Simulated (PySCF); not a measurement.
Computed with core-valence-separated Tamm–Dancoff BHandHLYP/aug-pcX-1 (pcseg-1 on H) in PySCF, non-relativistic, gas phase, PBE0-D3(BJ)/def2-SVP geometry. No shift to experiment was applied.

Main lines of an unknown, eV (oscillator strength): C K: 284.9 (0.011), 285.2 (0.006), 285.4 (0.005), 285.8 (0.021), 286.0 (0.027); O K: 532.7 (0.025), 533.9 (0.003), 534.1 (0.017), 535.2 (0.006). Listed: the first five lines at most of each edge with a tenth or more of its strongest line's intensity; roots within 0.03 eV on the same or equivalent atoms are summed. Only the lowest roots were sought, and the top ones are left out.

Problem. Which candidate gives them?
A. `BOC(C)(C)F`
B. `BO[C@H](C)CF`
C. `CCB(F)OC`

Solution. C. 

- `CCB(F)OC`: C K: 284.9 (0.011), 285.2 (0.006), 285.4 (0.005), 285.8 (0.021), 286.0 (0.027); O K: 532.7 (0.025), 533.9 (0.003), 534.1 (0.017), 535.2 (0.006). First C line listed at 284.9 eV, hole on the sp3 carbon bound to boron; first O line listed at 532.7 eV, hole on the boron-bound oxygen.
- `BOC(C)(C)F`: C K: 285.5 (0.027), 286.0 (0.022), 286.4 (0.062), 286.5 (0.041), 287.2 (0.007); O K: 531.5 (0.025), 534.9 (0.029), 535.8 (0.006). First C line listed at 285.5 eV, hole on the methyl carbon; first O line listed at 531.5 eV, hole on the boron-bound oxygen.
- `BO[C@H](C)CF`: C K: 285.5 (0.012), 286.0 (0.010), 286.2 (0.024), 286.7 (0.024), 286.9 (0.053); O K: 531.5 (0.026), 534.4 (0.023), 534.7 (0.004), 536.0 (0.007). First C line listed at 285.5 eV, hole on the methyl carbon; first O line listed at 531.5 eV, hole on the boron-bound oxygen.

One conformer each; other structures than these candidates weren't tested.

The values belong to the conformer `[CH3:1][CH2:2][B:3]([F:4])[O:5][CH3:6]`: C1–C2–B3–F4 -179°, C2–B3–O5–C6 180°.

Timing: 3 timed runs behind this (inputs of 14 atoms) took 54 to 76 s of wall time each, on one thread (processor not recorded).
